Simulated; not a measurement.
Problem. Species: the curium ion Cm5+. Configuration: [Rn] 5f5. All-electron calculation, scalar-relativistic Kohn-Sham, LB94 model potential, spin-polarised, spherical densities, finite nucleus; open shells are filled with parallel spins first (spin-orbit coupling, left out, can overturn this in heavy ions); Fermi nuclear charge, rms radius 5.8153 fm. Program: a radial shooting solver on a logarithmic mesh with Libxc functionals. Some entries of the table are withheld. Estimate them.

| orbital | occ. | eigenvalue (eV) | <1/r> (bohr^-1) | <r> (bohr) |
|---|---|---|---|---|
| 1s down | 1 | -129157.3 | 132.7 | 0.01279 |
| 1s up | 1 | -129157.3 | 132.7 | 0.01279 |
| 2s down | 1 | -24633.02 | 31.33 | 0.05363 |
| 2s up | 1 | -24632.99 | 31.33 | 0.05363 |
| 2p down | 3 | -20175.20 | 25.56 | 0.05056 |
| 2p up | 3 | -20175.17 | 25.56 | 0.05056 |
| 3s up | 1 | -6366.693 | 11.50 | 0.1385 |
| 3s down | 1 | -6366.511 | 11.50 | 0.1385 |
| 3p up | 3 | -5141.868 | 9.893 | 0.1436 |
| 3p down | 3 | -5141.631 | 9.893 | 0.1436 |
| 3d up | 5 | -4143.989 | 9.134 | 0.1309 |
| 3d down | 5 | -4143.838 | 9.135 | 0.1309 |
| 4s up | 1 | -1717.411 | 5.022 | 0.2990 |
| 4s down | 1 | -1716.851 | 5.021 | 0.2990 |
| 4p up | 3 | -1319.212 | 4.371 | 0.3237 |
| 4p down | 3 | -1318.831 | 4.369 | 0.3238 |
| 4d up | 5 | -940.3516 | 3.953 | 0.3348 |
| 4d down | 5 | -940.0299 | 3.951 | 0.3349 |
| 4f up | 7 | -547.5418 | 3.622 | 0.3265 |
| 4f down | 7 | -547.1243 | 3.621 | 0.3267 |
| 5s down | 1 | -444.1613 | 2.323 | 0.6099 |
| 5s up | 1 | -444.1478 | 2.320 | 0.6108 |
| 5p up | 3 | -316.9690 | 1.983 | 0.6898 |
| 5p down | 3 | -316.5391 | 1.989 | 0.6881 |
| 5d up | 5 | (1) | 1.664 | 0.7980 |
| 5d down | 5 | (2) | 1.673 | 0.7943 |
| 6s up | 1 | (3) | 1.030 | 1.294 |
| 6s down | 1 | (4) | 1.029 | 1.296 |
| 6p up | 3 | -86.9960 | 0.8379 | 1.552 |
| 6p down | 3 | -84.7118 | 0.8298 | 1.565 |
| 5f up | 5 | -72.5998 | (5) | 1.096 |
| 5f down | 0 | -70.6612 | (6) | 1.091 |

Solution. 
(1) 5d up eigenvalue (eV): -189.7803
(2) 5d down eigenvalue (eV): -188.7353
(3) 6s up eigenvalue (eV): -120.4498
(4) 6s down eigenvalue (eV): -117.8726
(5) 5f up <1/r> (bohr^-1): 1.186
(6) 5f down <1/r> (bohr^-1): 1.196

The run behind this took 0.3 s (wall time) on one thread (processor not recorded).
